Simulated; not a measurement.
Problem. Species: neutral fermium. Configuration: [Rn] 5f12 6d2 (not the ground configuration). Calculated with a radial shooting solver on a logarithmic mesh with Libxc functionals: scalar-relativistic Kohn-Sham, r2SCAN, spin-unpolarised, spherical densities, finite nucleus; meta-GGA in the generalised Kohn-Sham scheme; Fermi nuclear charge, rms radius 5.89 fm (estimated from 0.836 A^(1/3) + 0.57 fm). Some entries of the table are withheld. Estimate them.

orbital,occ.,eigenvalue (Ry),<1/r> (bohr^-1),<r> (bohr)
1s,2,-10489.10,143.7,0.01200
2s,2,-2029.774,33.97,0.05031
2p,6,-1631.369,26.92,0.04811
3s,2,-526.9772,12.41,0.1301
3p,6,-418.1586,10.46,0.1363
3d,10,-335.4072,9.591,0.1247
4s,2,-141.1484,5.435,0.2793
4p,6,-105.6350,4.673,0.3043
4d,10,-73.94093,4.211,0.3147
4f,14,-41.93896,3.868,(1)
5s,2,-32.45603,2.501,0.5688
5p,6,-21.14006,2.128,0.6443
5d,10,(2),1.791,0.7437
6s,2,(3),1.056,(4)
6p,6,-1.92762,0.8029,1.609
5f,12,(5),1.210,1.122
6d,2,-0.06188,0.3176,(6)

Solution. 
(1) 4f <r> (bohr): 0.3047
(2) 5d eigenvalue (Ry): -10.26910
(3) 6s eigenvalue (Ry): -4.52168
(4) 6s <r> (bohr): 1.259
(5) 5f eigenvalue (Ry): -0.40179
(6) 6d <r> (bohr): 4.520

Time and hardware: the calculation behind this needed 0.19 s (wall time) on one thread (processor not recorded).
